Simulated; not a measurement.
`BB1C=NC1` + NH₃ → `BN` + `B1C=NC1` at 298.15 K and 1 bar (cleavage of the B–B bond).

Computed with an electronic-structure code on PBE0-D4/def2-TZVP structures; ΔE is electronic, products minus reactants. CBS: MP2 limit from def2 TZ/QZ plus the TZ coupled-cluster correction, frozen cores. This one scheme is used for every species. Close contacts that the SMILES don't draw, and that count in the energies: N···B 1.93 Å in `BB1C=NC1`; N···B 1.89 Å in `B1C=NC1`.

```csv
species,CCSD(T)/CBS energy (Eh),H − E (kJ/mol),S (J/(mol·K))
`BB1C=NC1`,-183.29507,204.1,303.2
NH₃,-56.50880,100.5,192.4
`BN`,-81.93499,137.2,228.1
`B1C=NC1`,-157.92628,168.9,264.8
```

H − E and S are ideal-gas, rigid-rotor, harmonic terms from PBE0-D4/def2-TZVP, for one conformer and one mirror image of each species. 1 Eh = 2625.50 kJ/mol, R = 8.31446 J/(mol·K).

Problem. By hand: ΔE, ΔH, ΔS and ΔG.

Solution. ΔE = (-81.93499) + (-157.92628) − (-183.29507) − (-56.50880) = -0.05740 Eh = -150.7 kJ/mol. Δ(H − E) = 137.2 + 168.9 − 204.1 − 100.5 = 1.5, so ΔH = -149.2 kJ/mol. ΔS = 228.1 + 264.8 − 303.2 − 192.4 = -2.7 J/(mol·K). ΔG = -149.2 − 298.15 × (-2.7)/1000 = -148.4 kJ/mol.

Problem. By hand: the equilibrium constant, and the temperature at which ΔG would vanish if ΔH and ΔS stayed fixed.

Solution. log₁₀ K = −ΔG/(RT ln 10) = 26.0. ΔG = 0 at ΔH/ΔS = 55259 K, far beyond where these terms or the molecules hold.

The number of gas molecules stays the same, so ΔS is small and ΔH decides. A doubt of 5 kJ/mol in ΔE shifts log₁₀ K by 0.9 here. Other conformers and mirror images would add mixing entropy, several J/(mol·K) or more a flexible species. These are equilibria of isolated gas molecules and say nothing of rates. Largest T1 diagnostic: 0.015 (customary marks: 0.02 for closed shells, 0.045 for open ones).

Wall times of runs on species here (4 to 10 atoms): PBE0-D4/def2-TZVP relaxation (4 runs), 2.4 to 44 s each; PBE0-D4/def2-TZVP vibrational analysis (4 runs), 7.5 s to 3.2 min each. They ran on 2 threads of various AMD EPYC and Arm Neoverse processors (where recorded). Some hosts were shared, so the times are rough. The program was a development build.
